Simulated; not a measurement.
Cartesian coordinates in Å:
```
C 0.4823 -0.9165 1.2899
C -0.8005 -0.7718 0.9842
S -1.5641 0.1323 -0.3156
B -0.3235 0.9501 -1.3234
O 1.0120 0.8779 -1.1090
H 0.7523 -1.5257 2.1450
H 1.2769 -0.4533 0.7239
H -1.5612 -1.2597 1.5868
H -0.7882 1.5842 -2.2285
H 1.5140 1.3825 -1.7533
```

The species carries charge 0 and has multiplicity 1.

Problem. List the PBE/def2-TZVPP orbital energies in eV (the Gaussian-basis code of the program). (Best estimate.)

Solution. The calculation gave: Occupied: -2395.84, -511.17, -269.78, -268.80, -208.80, -177.96, -154.95, -154.80, -154.77, -26.13, -19.99, -17.56, -14.61, -13.57, -11.93, -11.10, -10.34, -9.33, -9.32, -7.93, -7.84, -7.44, -5.72. Lowest empty: -1.63, -0.43, -0.14, 0.76, 1.19, 1.82, 1.92, 1.99.
